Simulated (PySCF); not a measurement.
Worked example: chemical shift, span and skew from a shielding tensor

Al(H)2(Me)(AsH3) (CH8AlAs), SMILES [AsH3].[CH3][AlH2] (of its parts, which are bonded in the computed structure), neutral, multiplicity 1. Atoms are numbered in the order given.

```xyz
11

Al     0.7820    -1.3830     0.0000
H      1.6027    -1.2326     1.3707
H      1.6027    -1.2326    -1.3707
C     -0.9307    -2.3644     0.0000
H     -0.7328    -3.4509     0.0000
H     -1.5443    -2.1572    -0.8923
H     -1.5443    -2.1572     0.8923
As    -0.0910     1.1177     0.0000
H     -0.9450     1.6396     1.1331
H     -0.9450     1.6396    -1.1331
H      0.9273     2.2332     0.0000
```

Coordinates come from a PBE0-D3(BJ)/def2-SVP optimisation.

GIAO shieldings from PBE/pcSseg-1 (PySCF), non-relativistic, no solvent. The symmetric part of the tensor of C4 has the principal values 188.4, 195.0, 199.4 ppm. The same nucleus in TMS has σ = 182.0 ppm at this level (PySCF, at its B3LYP-D3(BJ)/def2-TZVP geometry).

Q: Work out the isotropic shielding, the ¹³C shift against TMS, the span and the skew.

A: 
σ(iso) = (σ11 + σ22 + σ33)/3 = 194.3 ppm. δ = σ(ref) − σ(iso) = 182.0 − (194.3) = -12.3 ppm.
Span Ω = σ33 − σ11 = 11.0 ppm. Skew κ = 3(σ(iso) − σ22)/Ω = -0.20. Tumbling in solution averages the tensor to δ; in a static solid the shielding alone would spread this spin-1/2 line over Ω.
